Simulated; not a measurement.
Molecular dynamics of ClH4NOSi

input.yaml

```yaml
crystal:
  periodic: [false, false, false]
  atoms:
    - { symbol: Si, position_ang: [-0.4657, -0.289, 0.5905] }
    - { symbol: O, position_ang: [1.3145, -0.4007, -0.4525] }
    - { symbol: "N", position_ang: [-0.8307, 0.4833, -0.8263] }
    - { symbol: H, position_ang: [0.4313, 0.1791, -1.1748] }
    - { symbol: H, position_ang: [-0.648, -1.6559, 1.0315] }
    - { symbol: Cl, position_ang: [-0.0872, 0.8134, 2.2433] }
    - { symbol: H, position_ang: [1.9984, 0.1929, -0.1441] }
    - { symbol: H, position_ang: [-1.7126, 0.6768, -1.2677] }
magnetization:
  spin_polarized: true
basis:
  gaussian: { orbitals: "6-31G" }
hamiltonian:
  xc: pbe
md:
  timestep: 0.5
  n_steps: 150
  ensemble: nve
  temperature: 300.0
  initial_velocities: maxwell_boltzmann
  seed: 753437
```

Launched with:

```bash
$ dft run input.yaml --threads 1 --pin off --max-ram 2048MiB --backend cpu --events-out ev --progress --plain --runs-dir out
```

It starts from a rough guess of a transition structure, not a stationary point.

Output, in part (one step line in 2, the closing report, with atoms numbered from 0):

```
md step     0: t =     0.00 fs  T =   300.0 K  F+E_penalty+E_count = -23985.94188219 eV  E_kin = 0.232668 eV  conserved = -23985.70921419 eV  (27 SCF iters)
md step     2: t =     1.00 fs  T =   318.0 K  F+E_penalty+E_count = -23985.95484063 eV  E_kin = 0.246609 eV  conserved = -23985.70823136 eV  (29 SCF iters)
md step     4: t =     2.00 fs  T =   438.5 K  F+E_penalty+E_count = -23986.04914384 eV  E_kin = 0.340091 eV  conserved = -23985.70905309 eV  (29 SCF iters)
md step     6: t =     3.00 fs  T =   612.6 K  F+E_penalty+E_count = -23986.18484965 eV  E_kin = 0.475135 eV  conserved = -23985.70971471 eV  (29 SCF iters)
md step     8: t =     4.00 fs  T =   792.1 K  F+E_penalty+E_count = -23986.32378933 eV  E_kin = 0.614340 eV  conserved = -23985.70944977 eV  (28 SCF iters)
md step    10: t =     5.00 fs  T =   991.0 K  F+E_penalty+E_count = -23986.47829941 eV  E_kin = 0.768572 eV  conserved = -23985.70972752 eV  (28 SCF iters)
md step    12: t =     6.00 fs  T =  1197.5 K  F+E_penalty+E_count = -23986.64000377 eV  E_kin = 0.928769 eV  conserved = -23985.71123435 eV  (28 SCF iters)
md step    14: t =     7.00 fs  T =  1346.8 K  F+E_penalty+E_count = -23986.75542937 eV  E_kin = 1.044514 eV  conserved = -23985.71091522 eV  (28 SCF iters)
md step    16: t =     8.00 fs  T =  1498.3 K  F+E_penalty+E_count = -23986.87087026 eV  E_kin = 1.162047 eV  conserved = -23985.70882318 eV  (29 SCF iters)
md step    18: t =     9.00 fs  T =  1757.9 K  F+E_penalty+E_count = -23987.07528542 eV  E_kin = 1.363350 eV  conserved = -23985.71193570 eV  (28 SCF iters)
md step    20: t =    10.00 fs  T =  1958.1 K  F+E_penalty+E_count = -23987.23108804 eV  E_kin = 1.518595 eV  conserved = -23985.71249334 eV  (29 SCF iters)
md step    22: t =    11.00 fs  T =  2038.9 K  F+E_penalty+E_count = -23987.29221435 eV  E_kin = 1.581310 eV  conserved = -23985.71090406 eV  (29 SCF iters)
md step    24: t =    12.00 fs  T =  2094.7 K  F+E_penalty+E_count = -23987.33484435 eV  E_kin = 1.624571 eV  conserved = -23985.71027328 eV  (29 SCF iters)
md step    26: t =    13.00 fs  T =  2184.0 K  F+E_penalty+E_count = -23987.40334555 eV  E_kin = 1.693855 eV  conserved = -23985.70949087 eV  (29 SCF iters)
md step    28: t =    14.00 fs  T =  2359.1 K  F+E_penalty+E_count = -23987.53929817 eV  E_kin = 1.829647 eV  conserved = -23985.70965101 eV  (29 SCF iters)
md step    30: t =    15.00 fs  T =  2597.0 K  F+E_penalty+E_count = -23987.72616789 eV  E_kin = 2.014146 eV  conserved = -23985.71202141 eV  (28 SCF iters)
md step    32: t =    16.00 fs  T =  2729.8 K  F+E_penalty+E_count = -23987.83153726 eV  E_kin = 2.117125 eV  conserved = -23985.71441197 eV  (28 SCF iters)
md step    34: t =    17.00 fs  T =  2646.1 K  F+E_penalty+E_count = -23987.76290147 eV  E_kin = 2.052172 eV  conserved = -23985.71072947 eV  (27 SCF iters)
md step    36: t =    18.00 fs  T =  2597.4 K  F+E_penalty+E_count = -23987.72386066 eV  E_kin = 2.014425 eV  conserved = -23985.70943526 eV  (28 SCF iters)
md step    38: t =    19.00 fs  T =  2653.7 K  F+E_penalty+E_count = -23987.77219554 eV  E_kin = 2.058113 eV  conserved = -23985.71408232 eV  (28 SCF iters)
md step    40: t =    20.00 fs  T =  2524.5 K  F+E_penalty+E_count = -23987.67107606 eV  E_kin = 1.957920 eV  conserved = -23985.71315599 eV  (29 SCF iters)
md step    42: t =    21.00 fs  T =  2208.8 K  F+E_penalty+E_count = -23987.42392800 eV  E_kin = 1.713037 eV  conserved = -23985.71089137 eV  (29 SCF iters)
md step    44: t =    22.00 fs  T =  1871.0 K  F+E_penalty+E_count = -23987.15996159 eV  E_kin = 1.451064 eV  conserved = -23985.70889792 eV  (29 SCF iters)
md step    46: t =    23.00 fs  T =  1670.3 K  F+E_penalty+E_count = -23987.00312809 eV  E_kin = 1.295417 eV  conserved = -23985.70771153 eV  (28 SCF iters)
md step    48: t =    24.00 fs  T =  1693.7 K  F+E_penalty+E_count = -23987.02231076 eV  E_kin = 1.313590 eV  conserved = -23985.70872089 eV  (28 SCF iters)
md step    50: t =    25.00 fs  T =  1862.6 K  F+E_penalty+E_count = -23987.15628295 eV  E_kin = 1.444544 eV  conserved = -23985.71173931 eV  (29 SCF iters)
md step    52: t =    26.00 fs  T =  1986.2 K  F+E_penalty+E_count = -23987.25220041 eV  E_kin = 1.540441 eV  conserved = -23985.71175910 eV  (29 SCF iters)
md step    54: t =    27.00 fs  T =  2095.2 K  F+E_penalty+E_count = -23987.33335149 eV  E_kin = 1.624991 eV  conserved = -23985.70836043 eV  (28 SCF iters)
md step    56: t =    28.00 fs  T =  2372.0 K  F+E_penalty+E_count = -23987.55131513 eV  E_kin = 1.839637 eV  conserved = -23985.71167831 eV  (29 SCF iters)
md step    58: t =    29.00 fs  T =  2634.4 K  F+E_penalty+E_count = -23987.75638437 eV  E_kin = 2.043102 eV  conserved = -23985.71328286 eV  (28 SCF iters)
md step    60: t =    30.00 fs  T =  2728.8 K  F+E_penalty+E_count = -23987.82895364 eV  E_kin = 2.116358 eV  conserved = -23985.71259559 eV  (30 SCF iters)
md step    62: t =    31.00 fs  T =  2679.3 K  F+E_penalty+E_count = -23987.78953840 eV  E_kin = 2.077990 eV  conserved = -23985.71154845 eV  (29 SCF iters)
md step    64: t =    32.00 fs  T =  2566.8 K  F+E_penalty+E_count = -23987.70059379 eV  E_kin = 1.990735 eV  conserved = -23985.70985833 eV  (29 SCF iters)
md step    66: t =    33.00 fs  T =  2510.5 K  F+E_penalty+E_count = -23987.65633748 eV  E_kin = 1.947036 eV  conserved = -23985.70930198 eV  (29 SCF iters)
md step    68: t =    34.00 fs  T =  2544.4 K  F+E_penalty+E_count = -23987.68447143 eV  E_kin = 1.973300 eV  conserved = -23985.71117134 eV  (30 SCF iters)
md step    70: t =    35.00 fs  T =  2527.9 K  F+E_penalty+E_count = -23987.67487868 eV  E_kin = 1.960563 eV  conserved = -23985.71431562 eV  (30 SCF iters)
md step    72: t =    36.00 fs  T =  2276.6 K  F+E_penalty+E_count = -23987.47828805 eV  E_kin = 1.765616 eV  conserved = -23985.71267198 eV  (30 SCF iters)
md step    74: t =    37.00 fs  T =  1951.6 K  F+E_penalty+E_count = -23987.22114595 eV  E_kin = 1.513589 eV  conserved = -23985.70755713 eV  (30 SCF iters)
md step    76: t =    38.00 fs  T =  1868.4 K  F+E_penalty+E_count = -23987.15962195 eV  E_kin = 1.449032 eV  conserved = -23985.71059010 eV  (29 SCF iters)
md step    78: t =    39.00 fs  T =  1855.8 K  F+E_penalty+E_count = -23987.15252325 eV  E_kin = 1.439257 eV  conserved = -23985.71326659 eV  (29 SCF iters)
md step    80: t =    40.00 fs  T =  1685.9 K  F+E_penalty+E_count = -23987.01983495 eV  E_kin = 1.307537 eV  conserved = -23985.71229804 eV  (29 SCF iters)
md step    82: t =    41.00 fs  T =  1398.7 K  F+E_penalty+E_count = -23986.79468430 eV  E_kin = 1.084787 eV  conserved = -23985.70989699 eV  (29 SCF iters)
md step    84: t =    42.00 fs  T =  1169.1 K  F+E_penalty+E_count = -23986.61479128 eV  E_kin = 0.906682 eV  conserved = -23985.70810886 eV  (30 SCF iters)
md step    86: t =    43.00 fs  T =  1133.0 K  F+E_penalty+E_count = -23986.58718900 eV  E_kin = 0.878678 eV  conserved = -23985.70851134 eV  (30 SCF iters)
md step    88: t =    44.00 fs  T =  1258.0 K  F+E_penalty+E_count = -23986.68713490 eV  E_kin = 0.975682 eV  conserved = -23985.71145294 eV  (29 SCF iters)
md step    90: t =    45.00 fs  T =  1341.4 K  F+E_penalty+E_count = -23986.75388111 eV  E_kin = 1.040344 eV  conserved = -23985.71353760 eV  (31 SCF iters)
md step    92: t =    46.00 fs  T =  1289.6 K  F+E_penalty+E_count = -23986.70968902 eV  E_kin = 1.000181 eV  conserved = -23985.70950829 eV  (30 SCF iters)
md step    94: t =    47.00 fs  T =  1357.3 K  F+E_penalty+E_count = -23986.76179539 eV  E_kin = 1.052685 eV  conserved = -23985.70911027 eV  (29 SCF iters)
md step    96: t =    48.00 fs  T =  1575.6 K  F+E_penalty+E_count = -23986.93440000 eV  E_kin = 1.221946 eV  conserved = -23985.71245441 eV  (28 SCF iters)
md step    98: t =    49.00 fs  T =  1707.7 K  F+E_penalty+E_count = -23987.03744834 eV  E_kin = 1.324390 eV  conserved = -23985.71305845 eV  (29 SCF iters)
md step   100: t =    50.00 fs  T =  1666.4 K  F+E_penalty+E_count = -23987.00493279 eV  E_kin = 1.292405 eV  conserved = -23985.71252763 eV  (29 SCF iters)
md step   102: t =    51.00 fs  T =  1496.2 K  F+E_penalty+E_count = -23986.87074837 eV  E_kin = 1.160400 eV  conserved = -23985.71034804 eV  (28 SCF iters)
md step   104: t =    52.00 fs  T =  1353.5 K  F+E_penalty+E_count = -23986.75848987 eV  E_kin = 1.049693 eV  conserved = -23985.70879694 eV  (28 SCF iters)
md step   106: t =    53.00 fs  T =  1350.2 K  F+E_penalty+E_count = -23986.75685297 eV  E_kin = 1.047141 eV  conserved = -23985.70971217 eV  (28 SCF iters)
md step   108: t =    54.00 fs  T =  1418.5 K  F+E_penalty+E_count = -23986.81255696 eV  E_kin = 1.100104 eV  conserved = -23985.71245329 eV  (29 SCF iters)
md step   110: t =    55.00 fs  T =  1387.1 K  F+E_penalty+E_count = -23986.78803984 eV  E_kin = 1.075774 eV  conserved = -23985.71226584 eV  (29 SCF iters)
md step   112: t =    56.00 fs  T =  1305.1 K  F+E_penalty+E_count = -23986.72072609 eV  E_kin = 1.012220 eV  conserved = -23985.70850597 eV  (29 SCF iters)
md step   114: t =    57.00 fs  T =  1406.3 K  F+E_penalty+E_count = -23986.80055542 eV  E_kin = 1.090700 eV  conserved = -23985.70985509 eV  (28 SCF iters)
md step   116: t =    58.00 fs  T =  1627.1 K  F+E_penalty+E_count = -23986.97363526 eV  E_kin = 1.261896 eV  conserved = -23985.71173950 eV  (28 SCF iters)
md step   118: t =    59.00 fs  T =  1792.1 K  F+E_penalty+E_count = -23987.10299434 eV  E_kin = 1.389857 eV  conserved = -23985.71313764 eV  (29 SCF iters)
md step   120: t =    60.00 fs  T =  1788.2 K  F+E_penalty+E_count = -23987.09952848 eV  E_kin = 1.386819 eV  conserved = -23985.71270972 eV  (29 SCF iters)
md step   122: t =    61.00 fs  T =  1650.1 K  F+E_penalty+E_count = -23986.99011072 eV  E_kin = 1.279752 eV  conserved = -23985.71035913 eV  (28 SCF iters)
md step   124: t =    62.00 fs  T =  1548.4 K  F+E_penalty+E_count = -23986.90990609 eV  E_kin = 1.200851 eV  conserved = -23985.70905500 eV  (28 SCF iters)
md step   126: t =    63.00 fs  T =  1583.5 K  F+E_penalty+E_count = -23986.93834133 eV  E_kin = 1.228065 eV  conserved = -23985.71027627 eV  (29 SCF iters)
md step   128: t =    64.00 fs  T =  1677.5 K  F+E_penalty+E_count = -23987.01336018 eV  E_kin = 1.301007 eV  conserved = -23985.71235361 eV  (29 SCF iters)
md step   130: t =    65.00 fs  T =  1711.0 K  F+E_penalty+E_count = -23987.03862063 eV  E_kin = 1.326997 eV  conserved = -23985.71162344 eV  (29 SCF iters)
md step   132: t =    66.00 fs  T =  1720.7 K  F+E_penalty+E_count = -23987.04644069 eV  E_kin = 1.334497 eV  conserved = -23985.71194392 eV  (28 SCF iters)
md step   134: t =    67.00 fs  T =  1703.6 K  F+E_penalty+E_count = -23987.03245565 eV  E_kin = 1.321253 eV  conserved = -23985.71120215 eV  (29 SCF iters)
md step   136: t =    68.00 fs  T =  1718.9 K  F+E_penalty+E_count = -23987.04210748 eV  E_kin = 1.333097 eV  conserved = -23985.70901039 eV  (28 SCF iters)
md step   138: t =    69.00 fs  T =  1845.1 K  F+E_penalty+E_count = -23987.14390124 eV  E_kin = 1.431017 eV  conserved = -23985.71288388 eV  (29 SCF iters)
md step   140: t =    70.00 fs  T =  1857.0 K  F+E_penalty+E_count = -23987.15309086 eV  E_kin = 1.440239 eV  conserved = -23985.71285204 eV  (29 SCF iters)
md step   142: t =    71.00 fs  T =  1735.6 K  F+E_penalty+E_count = -23987.05594517 eV  E_kin = 1.346076 eV  conserved = -23985.70986919 eV  (28 SCF iters)
md step   144: t =    72.00 fs  T =  1682.8 K  F+E_penalty+E_count = -23987.01390517 eV  E_kin = 1.305137 eV  conserved = -23985.70876831 eV  (28 SCF iters)
md step   146: t =    73.00 fs  T =  1786.9 K  F+E_penalty+E_count = -23987.09610674 eV  E_kin = 1.385834 eV  conserved = -23985.71027265 eV  (28 SCF iters)
md step   148: t =    74.00 fs  T =  1946.1 K  F+E_penalty+E_count = -23987.22159000 eV  E_kin = 1.509302 eV  conserved = -23985.71228820 eV  (28 SCF iters)
md step   150: t =    75.00 fs  T =  2020.4 K  F+E_penalty+E_count = -23987.27960615 eV  E_kin = 1.566968 eV  conserved = -23985.71263856 eV  (26 SCF iters)
Total energy: -23987.27963798 eV, -881.5162675338 hartree
Atom 0 at    -0.151659    -0.095671     0.309743 Å, force    -2.029830    -2.434329     0.493582 eV/Å
Atom 1 at     1.363274    -0.703597     0.096610 Å, force     0.813552     0.071742    -1.202041 eV/Å
Atom 2 at    -1.392889     0.487246    -0.798428 Å, force     0.488245    -2.633625    -1.253277 eV/Å
Atom 3 at    -1.498928     1.297955    -1.311971 Å, force     0.013207     3.265855    -0.870722 eV/Å
Atom 4 at    -0.951583    -1.353611     0.552564 Å, force     0.198361    -0.173158     0.144155 eV/Å
Atom 5 at    -0.081949     0.813898     2.218794 Å, force    -0.049283     1.202090     0.923232 eV/Å
Atom 6 at     2.261474    -0.944823     0.314082 Å, force     0.370526     0.259148     0.161177 eV/Å
Atom 7 at    -1.638464    -0.257962    -1.528233 Å, force     0.195222     0.442278     1.603894 eV/Å
Dipole moment:     0.249757    -0.007921    -0.729183 e Å
```

The run went to its last step. The conserved energy stayed within 0.66 meV per atom of its start (net change -0.43 meV per atom), so the integration is sound. The system heated up, since it started high on the potential surface and ran downhill. A run of 0.075 ps of so small a system gives no equilibrium averages. The orbitals stay closed-shell, which can raise the energy where a bond breaks towards radicals; this wasn't checked here. Limits of this set-up: no polarisation functions.

The step under study would form O2–H4 and break Si1–O2, N3–H4. These pairs go: O2–H4 1.28 → 3.77 Å, Si1–O2 2.07 → 1.65 Å, N3–H4 1.34 → 0.97 Å. In the last frame they stand as before the step (other bonds may differ from the relaxed reactants and products). It ends as one piece, ClH4NOSi. Pairs count as bonded within 1.25 times the sum of covalent radii (0.12 Å more for H–H).

Last frame:

```xyz
8
Properties=species:S:1:pos:R:3
Si -0.152 -0.096 0.310
O 1.363 -0.704 0.097
N -1.393 0.487 -0.798
H -1.499 1.298 -1.312
H -0.952 -1.354 0.553
Cl -0.082 0.814 2.219
H 2.261 -0.945 0.314
H -1.639 -0.258 -1.528
```

Run time: 10 min on 1 thread of Intel(R) Xeon(R) Platinum 8259CL CPU @ 2.50GHz (Skylake/Cascade Lake), on a shared host, peak memory 0.12 GiB.
